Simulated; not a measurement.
The selenium ion Se+, 33 electrons, occupied as [Ar] 3d10 4s2 4p3.

Method: non-relativistic Kohn-Sham, PBE, spin-polarised, spherical densities, point nucleus; open shells are filled with parallel spins first; computed with a radial shooting solver on a logarithmic mesh with Libxc functionals.

Energy parts (eV):
total: -65329.978
kinetic: 65291.276
electron-nucleus: -155915.019
Hartree: 27647.839
exchange-correlation: -2354.074

Orbitals (lengths in bohr, moments of r in powers of bohr; r(max) is where P^2 peaks; r(90%) holds 90 % of the orbital's charge):
| orbital | occ. | eigenvalue (eV) | <r> | r(max) | r(90%) |
|---|---|---|---|---|---|
| 1s up | 1 | -12311.60 | 0.04499 | 0.02971 | 0.0801 |
| 1s down | 1 | -12311.44 | 0.04499 | 0.02971 | 0.0801 |
| 2s up | 1 | -1572.100 | 0.2000 | 0.1682 | 0.309 |
| 2s down | 1 | -1572.020 | 0.2000 | 0.1682 | 0.309 |
| 2p up | 3 | -1412.751 | 0.1728 | 0.1333 | 0.281 |
| 2p down | 3 | -1412.599 | 0.1728 | 0.1333 | 0.281 |
| 3s up | 1 | -216.4650 | 0.5851 | 0.5118 | 0.872 |
| 3s down | 1 | -216.2439 | 0.5849 | 0.5119 | 0.871 |
| 3p up | 3 | -161.6780 | 0.5944 | 0.5044 | 0.909 |
| 3p down | 3 | -161.4253 | 0.5939 | 0.5046 | 0.908 |
| 3d up | 5 | -64.7925 | 0.6290 | 0.4521 | 1.04 |
| 3d down | 5 | -64.4465 | 0.6254 | 0.4520 | 1.04 |
| 4s up | 1 | -27.2370 | 1.774 | 1.530 | 2.62 |
| 4s down | 1 | -24.4309 | 1.772 | 1.508 | 2.64 |
| 4p up | 3 | -16.4158 | 2.106 | 1.762 | 3.17 |
| 4p down | 0 | -13.6141 | 2.153 | 1.752 | 3.29 |

The highest occupied level is 4p up at -16.416 eV. Summed over all electrons, <r^2> = 31.03 bohr^2, which gives a Langevin (diamagnetic) susceptibility term of -24.6 x 10^-6 cm^3/mol. For comparison, the ionisation energy in NIST's Atomic Spectra Database is 21.20 eV (measured). In exact Kohn-Sham theory the highest level is minus the ionisation energy, but local and semilocal functionals leave it too shallow, through self-interaction and a potential that decays too fast; potentials with the right tail come closer.

The run behind this took 0.13 s of wall time on one thread (processor not recorded).
